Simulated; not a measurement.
Reactions of `C[S][GeH]([CH3])[Cl]`.

Isolated molecules relaxed with PBE0-D4/def2-TZVP; ΔE leaves out vibrations. CBS: MP2 limit from def2 TZ/QZ plus the TZ coupled-cluster correction, frozen cores. DFT in def2-TZVPP. B3LYP here is the variant with VWN-RPA as its local correlation; programs differ in this. def2 core potentials past Kr. For Ge, Hf outer-core shells are correlated without core-valence functions, which leaves a few kJ/mol of doubt a bond. Scalar relativity is left out up to krypton. Each species was taken in one conformer, which may not be the lowest. Close contacts that the SMILES don't draw, and that count in the energies: H···Hf 2.70 Å in `C[S][Hf]([F])([F])[F]`.

```tsv
reaction	B3LYP-D4 (kcal/mol)	CCSD(T)/def2-SVP (kcal/mol)	MP2/CBS(def2) (kcal/mol)	CCSD(T)/CBS(def2) (kcal/mol)
`C[S][GeH]([CH3])[Cl]` + `CO[SiH](O)F` → `CO[SiH](F)OC` + `[CH3][GeH]([SH])[Cl]`	7.5	3.9	11.2	9.5
`C[S][GeH]([CH3])[Cl]` + `C=C(O)C=N` → `C=C(C=N)OC` + `C[S][GeH2][Cl]`	26.1	22.2	29.7	27.4
`C[S][GeH]([CH3])[Cl]` + `B[CH2][AlH2]` → `B[CH2][AlH][CH3]` + `C[S][GeH2][Cl]`	-3.3	-3.2	-2.1	-2.5
`C[S][GeH]([CH3])[Cl]` + `[F][Hf]([F])([F])[SH]` → `C[S][Hf]([F])([F])[F]` + `[CH3][GeH]([SH])[Cl]`	0.1	-1.0	-0.4	-0.3
```

Largest T1 diagnostic: 0.016, for `[F][Hf]([F])([F])[SH]`.

Wall times of runs on species here: PBE0-D4/def2-TZVP vibrational analysis (9 runs), 33 s to 3.8 min each. They ran on 2 to 4 threads of various AMD EPYC and Arm Neoverse processors (where recorded), plus one NVIDIA H100 GPU for 2 of the runs. Some shared hosts and GPUs; development build.
